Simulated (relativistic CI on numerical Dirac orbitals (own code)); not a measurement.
# One change at a time: Pa XXI

Base calculation: Dirac-Coulomb-Breit CI, KLI orbitals optimised for each configuration, model QED (radiative potential, 1s self-energy scaled to tabulated hydrogen-like ionisation energies), unscaled Slater integrals.

CI space (outside the closed core [Kr] 4d10 4f14): 5s²5p⁶5d³, 5s²5p⁶5d²5f, 5s²5p⁵5d⁴, 5s²5p⁶5d²6s, 5s²5p⁶5d²5g, 5s5p⁶5d⁴, 5s²5p⁵5d³5f, 5s²5p⁶5d²6p, 5s²5p⁶5d5f6s, 5s²5p⁶5d6s6p, 5s²5p⁶5d²6d, 5s5p⁶5d³5f, 5s²5p⁵5d³5g, 5s²5p⁵5d³6s, 5s²5p⁶5d²7s, 5s²5p⁶5d5f5g, 5s²5p⁶5d²6f, 5s5p⁶5d³5g, 5s²5p⁶5d²7p, 5s²5p⁶5d5g6p, 5s²5p⁶5d²7d, 5s²5p⁶5d²6g, 5s²5p⁶5d²8s, 5s²5p⁶5d5f², 5s²5p⁶5f³, 5s²5p⁶5f²6s, 5s²5p⁶5f²5g, 5s²5p⁵5d5f³, 5s²5p⁶5d6s², 5s²5p⁶5f6s², 5s²5p⁶5g6s², 5s²5p⁵5d5f6s², 5s²5p⁶5d6p², 5s²5p⁶5f6p², 5s²5p⁶6s6p², 5s²5p⁶5g6p², 5s²5p⁵5d5f6p². Double excitations out of closed p, d and f shells are left out; levels of such configurations are missing from the list, as are those of other unlisted configurations, and high levels can miss mixing partners. These lack a partner that the ground configuration has and come out too high: 5s²5p⁶5d²6p, 5s²5p⁶5d²6d, 5s5p⁶5d³5f, 5s²5p⁵5d³5g, 5s²5p⁵5d³6s.

Variants: (1) Breit term removed; (2) only the first configuration. Shifts of the energy above 5s²5p⁶5d³ ⁴F3/2, in cm⁻¹, for the lowest level and the first level of each name with at least 55 % of one term (blank where a level changes its place among those of its configuration and J or its character, or is not in the variant):

| Level | Base | Δ(1) | Δ(2) |
| --- | --- | --- | --- |
| 5s²5p⁶5d³ ⁴F3/2 | 0 | 0 | 0 |
| 5s²5p⁶5d³ ⁴F5/2 | 60566 | +1346 | +127 |
| 5s²5p⁶5d³ ⁴P1/2 | 81309 | +1338 | +1307 |
| 5s²5p⁶5d³ ⁴F7/2 | 139060 | +2693 | +806 |
| 5s²5p⁶5d³ ²P1/2 | 160160 | +2710 | +1189 |
| 5s²5p⁶5d³ ²H11/2 | 163773 | +2936 | +2520 |
| 5s²5p⁶5d³ ²F7/2 | 179745 | +2802 | +3161 |
| 5s²5p⁶5d³ ²D3/2 | 213014 | +2932 | -301 |
| 5s²5p⁵5d⁴ ⁴I°15/2 | 931354 | +4845 |  |
| 5s²5p⁶5d²6s ⁴F3/2 | 942211 | +325 |  |

At this charge energies of transitions that change n are usually good to better than 1 %, and those within a shell (Δn = 0) to a few per cent. Terms inside the open d or f shell come out 10 to 20 % too wide with unscaled integrals.

Ionisation energy from the two ground configurations alone: base 487.738 eV; Breit term removed 488.055 eV. The NIST ASD value (theoretical) is 488 eV.

LS names give the leading component of a level, which can be under half, so a name can repeat, a term be missing and a line seem to break the LS rules.

Cost: 3 timed runs behind this took 0.14 to 22 s of wall time each, on one thread of Arm Neoverse N1. The hosts were shared with other jobs, which can slow a run.
